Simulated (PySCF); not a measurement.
# 33S chemical shifts

Method: GFN2-xTB structure, PBE0/pcSseg-1 with gauge-including orbitals, in PySCF 2.14 (non-relativistic, isolated molecule, fast rotation and ring inversion assumed for equivalent nuclei, a single conformation).

Shieldings were converted by a linear fit to measured shifts: 33S (scatter 33.3 ppm rms vs sulfate, solution or neat liquid). Occasional misses reach two or three times the rms, and more in compound classes unlike the fitted ones.

Q: Give the 33S shifts of `Nc1ccsc1S[SiH3]`, `N#CC[Si@@H]1CSCS1`, `C[Si@@H]1SC[C@H](C#N)S1`.

A: 
```tsv
compound	environment	δ (ppm)
[NH2:1][c:2]1[cH:3][cH:4][s:5][c:6]1[S:7][SiH3:8]	S5: aromatic ring sulfur	-112
[NH2:1][c:2]1[cH:3][cH:4][s:5][c:6]1[S:7][SiH3:8]	S7: sulfur bonded to C, Si	-483
[N:1]#[C:2][CH2:3][Si@@H:4]1[CH2:5][S:6][CH2:7][S:8]1	S6: sulfide sulfur	-258
[N:1]#[C:2][CH2:3][Si@@H:4]1[CH2:5][S:6][CH2:7][S:8]1	S8: sulfur bonded to C, Si, in a 5-membered ring	-375
[CH3:1][Si@@H:2]1[S:3][CH2:4][C@H:5]([C:6]#[N:7])[S:8]1	S8: sulfur bonded to C, Si, in a 5-membered ring	-325
[CH3:1][Si@@H:2]1[S:3][CH2:4][C@H:5]([C:6]#[N:7])[S:8]1	S3: sulfur bonded to C, Si, in a 5-membered ring	-428
```

Q: Order these by 33S shift, lowest first.
A. F[C@@H](C[SiH3])[Si@@H](F)S[SiH3]
B. Cc1ccsc1C(=O)F
C. CC#C[C@@]1(F)CS[SiH2][C@@H]1C

A: A (-604 ppm, sulfur bonded to 2 Si), C (-511 ppm, sulfur bonded to C, Si, in a 5-membered ring), B (-75 ppm, aromatic ring sulfur).

Time and hardware: 6 timed runs behind this (PBE0/pcSseg-1 NMR shielding; inputs of 14 to 21 atoms) needed 29 s to 3 min of wall time each (median 82 s), on one thread of various Arm Neoverse and Intel Xeon processors (where recorded). Some hosts were shared with other jobs.
